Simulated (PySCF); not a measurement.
Compound: metadifluorobenzene, C6H4F2.
Geometry (PBE0-D3(BJ)/def2-SVP, Å), atoms numbered from 1 in this order:
```
atom  x, y, z in Å
F1    -1.6860   -1.9996   -0.2277
C2    -0.8735   -0.9529   -0.1140
C3     0.4966   -1.1637   -0.0046
C4     1.3328   -0.0552    0.1154
C5     0.8153    1.2384    0.1250
C6    -0.5606    1.4025    0.0109
F7    -1.0693    2.6309    0.0153
C8    -1.4269    0.3222   -0.1087
H9     0.8849   -2.1828   -0.0143
H10    2.4113   -0.2027    0.2029
H11    1.4540    2.1177    0.2174
H12   -2.5035    0.4697   -0.1958
```

The closed-shell ground state was solved at several levels (PySCF, density fitting, gas phase, non-relativistic).

```
              level  basis functions  HOMO (eV)  LUMO (eV)  gap (eV)  dipole (D)
       PBE/pcSseg-1              156      -6.26      -1.53      4.73        1.22
       PBE0/cc-pVTZ              296      -7.27      -0.60      6.67        1.32
      LDA/def2-SVPD              198      -6.53      -1.87      4.66        1.38
       KT3/pcSseg-1              156      -6.27      -1.46      4.81        1.25
   PBE0/aug-cc-pVDZ              220      -7.33      -0.72      6.61        1.40
      PBE/def2-SVPD              198      -6.31      -1.61      4.70        1.32
          PBE/pcJ-1              256      -6.25      -1.52      4.73        1.25
CAM-B3LYP/def2-SVPD              198      -8.65       0.32      8.97        1.54
      PBE0/pcSseg-1              156      -7.39      -0.68      6.71        1.42
    B3LYP/def2-TZVP              272      -7.10      -0.86      6.24        1.39
       HF/def2-SVPD              198      -9.59       2.76     12.35        1.73
 CAM-B3LYP/pcSseg-1              156      -8.62       0.42      9.04        1.47
```

(1) What might LC-wPBE/def2-SVPD (198 basis functions) give for the same quantities?

(2) Over all these levels, which gives the widest orbital gap and which the narrowest?

(3) How much does the basis alone move the frontier levels among the 3 PBE rows?

(4) How far do the dipole and the HOMO energy spread over the levels?

Results:

(1) HOMO -9.91 eV, LUMO 1.37 eV, gap 11.28 eV, dipole 1.53 D.

(2) HF/def2-SVPD (Hartree–Fock, all exact exchange) has the widest, 12.35 eV, and LDA/def2-SVPD (LDA) the narrowest, 4.66 eV. The two share the basis. From the narrowest to the widest the HOMO moves by -3.06 eV and the LUMO by +4.63 eV. The HOMO need not be the same orbital at Hartree–Fock and at DFT levels.

(3) The HOMO by 0.06 eV and the LUMO by 0.09 eV. By rising basis size (HOMO, LUMO in eV): pcSseg-1 -6.26, -1.53; def2-SVPD -6.31, -1.61; pcJ-1 -6.25, -1.52.

(4) The dipole runs from 1.22 to 1.73 D (mean 1.40 D) and the HOMO from -9.91 to -6.25 eV.

Run times: 13 timed runs behind this (inputs of 12 atoms) needed 15 s to 2.1 min of wall time each (median 41 s), on one thread (processor not recorded). Of these: PBE0/pcSseg-1 NMR shielding, 15 s; KT3/pcSseg-1 NMR shielding, 19 s; PBE/pcJ-1 indirect spin-spin coupling, 31 s; PBE0/cc-pVTZ NMR shielding, 41 s; TDDFT CAM-B3LYP/def2-SVPD, 1.7 min; TDDFT LC-wPBE/def2-SVPD, 2.1 min. This isn't a like-for-like benchmark.
